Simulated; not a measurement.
Geometry (Å), basis def2-TZVP:
```xyz
13

C     -1.79056    -0.03574    -0.10913
C     -0.38413     0.53795    -0.21501
C      0.67217    -0.47244     0.22279
C      2.07056     0.05890     0.12367
O      2.38339     1.14877    -0.26251
H     -1.89462    -0.91652    -0.73957
H     -2.52530     0.69991    -0.42605
H     -2.01296    -0.32106     0.91711
H     -0.29922     1.43047     0.40724
H     -0.18138     0.83751    -1.24463
H      0.50631    -0.78338     1.25867
H      0.61847    -1.37784    -0.38943
H      2.83911    -0.67244     0.45159
```

Output of a run of the program:

```
Functional definition: B3LYP
integrals: 0.11 GiB planned
1223 factors; their error is unknown
mean field: 1.05 GiB planned
mean field evaluation 1: about -6316.0765 eV, gradient 7.5e1 eV
mean field evaluation 2: about -6304.2495 eV, gradient 1.0e2 eV
mean field evaluation 4: about -6328.0242 eV, gradient 8.4e0 eV
mean field evaluation 8: about -6328.1323 eV, gradient 6.0e-1 eV
mean field evaluation 16: about -6328.1329 eV, gradient 6.4e-5 eV
mean field -6328.13285325 eV, -232.5545929944 hartree, gradient 1.3e-5 eV, S^2 0.000000; 0 other end points of the search recorded, 0 dependent functions left out
the calculation of the forces begins
reference -6328.13313601 eV, -232.5546033858 hartree; 20, 20 occupied and 183, 183 virtual orbitals, 1223 factors
relax step   1: F+E_penalty+E_count = -6328.53528719 eV  Δ(F+E_penalty+E_count) = +0.000e0 eV  max|allowed force component| = 6.474e-1 eV/Å  Δτ_max = 0.0000 Å  (30 SCF iters, accepted)
these checks for a lower state are left out or cut short: starts, cluster_reference, orbital_swaps, neighbouring_geometries, increment
integrals: 0.11 GiB planned
1223 factors; their error is unknown
mean field: 1.04 GiB planned
mean field -6328.15171620 eV, -232.5552861949 hartree, gradient 1.5e-5 eV, S^2 0.000000; 0 other end points of the search recorded, 0 dependent functions left out
the calculation of the forces begins
reference -6328.15200045 eV, -232.5552966412 hartree; 20, 20 occupied and 183, 183 virtual orbitals, 1223 factors
relax step   2: F+E_penalty+E_count = -6328.55121593 eV  Δ(F+E_penalty+E_count) = -1.593e-2 eV  max|allowed force component| = 1.498e-1 eV/Å  Δτ_max = 0.0348 Å  (31 SCF iters, accepted)
these checks for a lower state are left out or cut short: starts, cluster_reference, orbital_swaps, neighbouring_geometries, increment
integrals: 0.11 GiB planned
1223 factors; their error is unknown
mean field: 1.04 GiB planned
mean field evaluation 32: about -6328.1530 eV, gradient 1.5e-5 eV
mean field -6328.15296448 eV, -232.5553320685 hartree, gradient 1.5e-5 eV, S^2 0.000000; 0 other end points of the search recorded, 0 dependent functions left out
the calculation of the forces begins
reference -6328.15324873 eV, -232.5553425143 hartree; 20, 20 occupied and 183, 183 virtual orbitals, 1223 factors
relax step   3: F+E_penalty+E_count = -6328.55263211 eV  Δ(F+E_penalty+E_count) = -1.416e-3 eV  max|allowed force component| = 6.629e-2 eV/Å  Δτ_max = 0.0076 Å  (33 SCF iters, accepted)
these checks for a lower state are left out or cut short: starts, cluster_reference, orbital_swaps, neighbouring_geometries, increment
integrals: 0.11 GiB planned
1223 factors; their error is unknown
mean field: 1.04 GiB planned
mean field -6328.15295813 eV, -232.5553318351 hartree, gradient 1.5e-5 eV, S^2 0.000000; 0 other end points of the search recorded, 0 dependent functions left out
the calculation of the forces begins
reference -6328.15324237 eV, -232.5553422809 hartree; 20, 20 occupied and 183, 183 virtual orbitals, 1223 factors
relax step   4: F+E_penalty+E_count = -6328.55276548 eV  Δ(F+E_penalty+E_count) = -1.334e-4 eV  max|allowed force component| = 2.272e-2 eV/Å  Δτ_max = 0.0031 Å  (34 SCF iters, accepted)
these checks for a lower state are left out or cut short: starts, cluster_reference, orbital_swaps, neighbouring_geometries, increment
integrals: 0.11 GiB planned
1223 factors; their error is unknown
mean field: 1.04 GiB planned
mean field -6328.15296752 eV, -232.5553321803 hartree, gradient 1.5e-5 eV, S^2 0.000000; 0 other end points of the search recorded, 0 dependent functions left out
the calculation of the forces begins
reference -6328.15325178 eV, -232.5553426266 hartree; 20, 20 occupied and 183, 183 virtual orbitals, 1223 factors
relax step   5: F+E_penalty+E_count = -6328.55276618 eV  Δ(F+E_penalty+E_count) = -6.974e-7 eV  max|allowed force component| = 2.443e-2 eV/Å  Δτ_max = 0.0011 Å  (33 SCF iters, accepted)
these checks for a lower state are left out or cut short: starts, cluster_reference, orbital_swaps, neighbouring_geometries, increment
integrals: 0.11 GiB planned
1223 factors; their error is unknown
mean field: 1.04 GiB planned
mean field -6328.15292523 eV, -232.5553306260 hartree, gradient 1.5e-5 eV, S^2 0.000000; 0 other end points of the search recorded, 0 dependent functions left out
the calculation of the forces begins
reference -6328.15320948 eV, -232.5553410719 hartree; 20, 20 occupied and 183, 183 virtual orbitals, 1223 factors
relax step   6: F+E_penalty+E_count = -6328.55279984 eV  Δ(F+E_penalty+E_count) = -3.366e-5 eV  max|allowed force component| = 4.435e-3 eV/Å  Δτ_max = 0.0030 Å  (33 SCF iters, accepted)
these checks for a lower state are left out or cut short: starts, cluster_reference, orbital_swaps, neighbouring_geometries, increment
integrals: 0.11 GiB planned
1223 factors; their error is unknown
mean field: 1.04 GiB planned
mean field -6328.15291987 eV, -232.5553304293 hartree, gradient 1.5e-5 eV, S^2 0.000000; 0 other end points of the search recorded, 0 dependent functions left out
the calculation of the forces begins
reference -6328.15320412 eV, -232.5553408751 hartree; 20, 20 occupied and 183, 183 virtual orbitals, 1223 factors
relax step   7: F+E_penalty+E_count = -6328.55280423 eV  Δ(F+E_penalty+E_count) = -4.387e-6 eV  max|allowed force component| = 6.366e-4 eV/Å  Δτ_max = 0.0031 Å  (33 SCF iters, accepted)
integrals: 0.11 GiB planned
1223 factors; their error is unknown
mean field: 1.04 GiB planned
mean field evaluation 64: about -6328.1529 eV, gradient 4.0e-4 eV
mean field -6328.15291987 eV, -232.5553304293 hartree, gradient 1.5e-5 eV, S^2 0.000000; 1 other end points of the search recorded, 0 dependent functions left out
the calculation of the forces begins
reference -6328.15320412 eV, -232.5553408751 hartree; 20, 20 occupied and 183, 183 virtual orbitals, 1223 factors
Total energy: -6328.55308847 eV, -232.5700363541 hartree
Atom 0 at    -1.800945    -0.035200    -0.109218 Å, force     0.000162     0.000096    -0.000045 eV/Å
Atom 1 at    -0.391368     0.538188    -0.218089 Å, force    -0.000216    -0.000247     0.000508 eV/Å
Atom 2 at     0.676044    -0.456198     0.215878 Å, force     0.000212     0.000223    -0.000127 eV/Å
Atom 3 at     2.089754     0.049217     0.130050 Å, force    -0.000283     0.000031    -0.000155 eV/Å
Atom 4 at     2.409959     1.146567    -0.247213 Å, force    -0.000018    -0.000026     0.000488 eV/Å
Atom 5 at    -1.917853    -0.922521    -0.736324 Å, force    -0.000238    -0.000127    -0.000213 eV/Å
Atom 6 at    -2.548181     0.694452    -0.424822 Å, force    -0.000141    -0.000123    -0.000091 eV/Å
Atom 7 at    -2.033300    -0.324884     0.918577 Å, force     0.000119     0.000142     0.000307 eV/Å
Atom 8 at    -0.303924     1.441534     0.389436 Å, force     0.000115     0.000226     0.000131 eV/Å
Atom 9 at    -0.189864     0.850805    -1.244917 Å, force     0.000296    -0.000064    -0.000637 eV/Å
Atom 10 at     0.517383    -0.787928     1.250867 Å, force     0.000398     0.000054    -0.000041 eV/Å
Atom 11 at     0.629969    -1.378323    -0.379123 Å, force    -0.000118    -0.000230    -0.000051 eV/Å
Atom 12 at     2.864172    -0.681620     0.449643 Å, force    -0.000288     0.000043    -0.000075 eV/Å
Dipole moment:    -0.282685    -0.452347     0.145031 e Å
```

### Question
Write an input that produces this run.

### Answer
One answer among several that fit: 
Input:
```yaml
crystal:
  periodic: [false, false, false]
  atoms:
    - {symbol: C, position_ang: [-1.79055747, -0.03574120, -0.10913139]}
    - {symbol: C, position_ang: [-0.38412730, 0.53794993, -0.21500676]}
    - {symbol: C, position_ang: [0.67216665, -0.47243778, 0.22278856]}
    - {symbol: C, position_ang: [2.07055606, 0.05889623, 0.12367254]}
    - {symbol: O, position_ang: [2.38338895, 1.14877222, -0.26250720]}
    - {symbol: H, position_ang: [-1.89461659, -0.91652170, -0.73957049]}
    - {symbol: H, position_ang: [-2.52530256, 0.69991470, -0.42604656]}
    - {symbol: H, position_ang: [-2.01295628, -0.32106119, 0.91710984]}
    - {symbol: H, position_ang: [-0.29921855, 1.43047271, 0.40724017]}
    - {symbol: H, position_ang: [-0.18137763, 0.83750724, -1.24462841]}
    - {symbol: H, position_ang: [0.50631179, -0.78338069, 1.25866714]}
    - {symbol: H, position_ang: [0.61847150, -1.37783932, -0.38942710]}
    - {symbol: H, position_ang: [2.83910867, -0.67244187, 0.45158507]}
basis:
  gaussian:
    orbitals: def2-TZVP
hamiltonian:
  xc: b3lyp
  dispersion: d3bj
relax: {f_tol: 0.002, max_steps: 150}
```
